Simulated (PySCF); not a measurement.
Someone meant to run M06L/def2-SVP in PySCF on F3Ti (SMILES [F][Ti]([F])[F]), doublet, at a GFN2-xTB geometry (such geometries of metal compounds can be far from the true shape) (the multiplicity is a formal guess).

The PySCF input:
```python
from pyscf import gto, scf, dft

mol = gto.Mole()
mol.atom = '''
    Ti   -0.00000000    0.00000000    0.00000000
    F    -1.42869175   -0.90303614    0.09992688
    F    -0.02387975    1.54953530   -0.68190165
    F     1.45257150   -0.64649916    0.58197477
'''
mol.basis = 'def2-svp'
mol.spin = 1
mol.verbose = 4
mol.build()

mf = dft.UKS(mol)
mf.xc = 'm06l'
mf.grids.level = 0
mf.kernel()
mf.analyze()
```

What the program printed (banner, timings and long lists left out):

```
PySCF version 2.14.0

[INPUT] verbose = 4
[INPUT] num. atoms = 4
[INPUT] num. electrons = 49
[INPUT] charge = 0
[INPUT] spin (= nelec alpha-beta = 2S) = 1
[INPUT] symmetry False subgroup None
[INPUT] Mole.unit = angstrom
[INPUT] Symbol           X                Y                Z      unit          X                Y                Z       unit  Magmom
[...]
nuclear repulsion = 229.502446072676
number of shells = 29
number of NR pGTOs = 145
number of NR cGTOs = 73
basis = def2-svp
ecp = {}

******** <class 'pyscf.dft.uks.UKS'> ********
method = UKS
initial guess = minao
damping factor = 0
level_shift factor = 0
DIIS = <class 'pyscf.scf.diis.CDIIS'>
diis_start_cycle = 1
diis_space = 8
diis_damp = 0
SCF conv_tol = 1e-09
SCF conv_tol_grad = None
SCF max_cycles = 50
direct_scf = True
direct_scf_tol = 1e-13
number electrons alpha = 25  beta = 24
XC library pyscf.dft.libxc version 7.1.2
    S. Lehtola, C. Steigemann, M. J. T. Oliveira, and M. A. L. Marques,  SoftwareX 7, 1–5 (2018)
XC functionals = m06l
    Y. Zhao and D. G. Truhlar,  J. Chem. Phys. 125, 194101 (2006)
    Y. Zhao and D. G. Truhlar,  J. Chem. Phys. 125, 194101 (2006)
    Y. Zhao and D. G. Truhlar,  Theor. Chem. Acc. 120, 215 (2008)
radial grids:
    Treutler-Ahlrichs [JCP 102, 346 (1995); DOI:10.1063/1.469408] (M4) radial grids

becke partition: Becke, JCP 88, 2547 (1988); DOI:10.1063/1.454033
pruning grids: <function nwchem_prune>
grids dens level: 0
symmetrized grids: False
atomic radii adjust function: <function treutler_atomic_radii_adjust>
small_rho_cutoff = 0
Set gradient conv threshold to 3.16228e-05
tot grids = 5688
init E= -1148.70812418125

cycle= 1 E= -1148.58862521454  delta_E= 0.119  |g|= 0.796  |ddm|= 1.85
cycle= 2 E= -1141.78628617414  delta_E=  6.8  |g|=  4.7  |ddm|=  2.3
cycle= 3 E= -1148.76046681872  delta_E= -6.97  |g|= 0.45  |ddm|= 1.86
cycle= 4 E= -1148.80889446751  delta_E= -0.0484  |g|= 0.159  |ddm|= 0.303
cycle= 5 E= -1148.8214426719  delta_E= -0.0125  |g|= 0.0199  |ddm|= 0.115
cycle= 6 E= -1148.8215548676  delta_E= -0.000112  |g|= 0.0122  |ddm|= 0.0188
cycle= 7 E= -1148.82160961855  delta_E= -5.48e-05  |g|= 0.00137  |ddm|= 0.00814
cycle= 8 E= -1148.82161057451  delta_E= -9.56e-07  |g|= 0.000395  |ddm|= 0.00167
cycle= 9 E= -1148.82161068992  delta_E= -1.15e-07  |g|= 0.000126  |ddm|= 0.000773
cycle= 10 E= -1148.82161069891  delta_E= -8.99e-09  |g|= 0.000134  |ddm|= 0.000315
cycle= 11 E= -1148.82161070656  delta_E= -7.65e-09  |g|= 2.78e-05  |ddm|= 0.000145
[...]
converged SCF energy = -1148.82161070808  <S^2> = 0.75215681  2S+1 = 2.0021557
Total Energy =                       -1148.821610708083654
[...]
spin_pop of  0 Ti 4dxz      0.00017
spin_pop of  0 Ti 4dx2-y2    0.00028
spin_pop of  0 Ti 4f-3      0.00013
spin_pop of  0 Ti 4f-2     -0.00002
spin_pop of  0 Ti 4f-1     -0.00004
spin_pop of  0 Ti 4f+0     -0.00002
spin_pop of  0 Ti 4f+1     -0.00002
spin_pop of  0 Ti 4f+2      0.00001
spin_pop of  0 Ti 4f+3     -0.00001
spin_pop of  1 F 1s        0.00000
spin_pop of  1 F 2s        0.00006
spin_pop of  1 F 3s        0.00012
spin_pop of  1 F 2px       0.00117
spin_pop of  1 F 2py      -0.00170
spin_pop of  1 F 2pz      -0.00658
spin_pop of  1 F 3px       0.00084
spin_pop of  1 F 3py       0.00035
spin_pop of  1 F 3pz       0.00004
spin_pop of  1 F 3dxy      0.00000
spin_pop of  1 F 3dyz      0.00000
spin_pop of  1 F 3dz^2     0.00001
spin_pop of  1 F 3dxz     -0.00001
spin_pop of  1 F 3dx2-y2   -0.00001
spin_pop of  2 F 1s        0.00000
spin_pop of  2 F 2s        0.00007
spin_pop of  2 F 3s        0.00012
spin_pop of  2 F 2px      -0.00200
spin_pop of  2 F 2py       0.00122
spin_pop of  2 F 2pz      -0.00474
spin_pop of  2 F 3px       0.00003
spin_pop of  2 F 3py       0.00099
spin_pop of  2 F 3pz       0.00022
spin_pop of  2 F 3dxy     -0.00001
spin_pop of  2 F 3dyz      0.00000
spin_pop of  2 F 3dz^2     0.00000
spin_pop of  2 F 3dxz     -0.00000
spin_pop of  2 F 3dx2-y2   -0.00000
spin_pop of  3 F 1s        0.00000
spin_pop of  3 F 2s        0.00007
spin_pop of  3 F 3s        0.00012
spin_pop of  3 F 2px       0.00152
spin_pop of  3 F 2py      -0.00234
spin_pop of  3 F 2pz      -0.00582
spin_pop of  3 F 3px       0.00086
spin_pop of  3 F 3py       0.00019
spin_pop of  3 F 3pz       0.00018
spin_pop of  3 F 3dxy     -0.00000
spin_pop of  3 F 3dyz      0.00000
spin_pop of  3 F 3dz^2     0.00000
spin_pop of  3 F 3dxz     -0.00000
spin_pop of  3 F 3dx2-y2   -0.00000
 ** Mulliken Spin Density (per atom)  **
spin density of  0 Ti =      1.01504
spin density of  1 F =     -0.00571
spin density of  2 F =     -0.00411
spin density of  3 F =     -0.00522
 ** Mulliken pop alpha/beta on meta-lowdin orthogonal AOs **
 ** Mulliken pop       alpha | beta **
In total            25.00000 | 24.00000
 ** Mulliken atomic charges   ( Nelec_alpha | Nelec_beta ) **
charge of  0Ti =      1.23512  (    10.88996      9.87492 )
charge of  1F =     -0.41193  (     4.70311      4.70882 )
charge of  2F =     -0.41169  (     4.70379      4.70790 )
charge of  3F =     -0.41150  (     4.70314      4.70836 )
Dipole moment(X, Y, Z, Debye): -0.00214,  0.00219,  0.01758
```

Question: Why isn't this the intended calculation, and what should change?

Answer: grids.level = 0 is too coarse. The run ends without an error, but with the wrong result: -1148.82161 Eh against -1148.78437 Eh for the correct input (-23.37 kcal/mol). Signs: electrons on the grid 48.999 in place of 49.000. Mend: leave the default.
```diff
 mf.xc = 'm06l'
-mf.grids.level = 0
 mf.kernel()
```
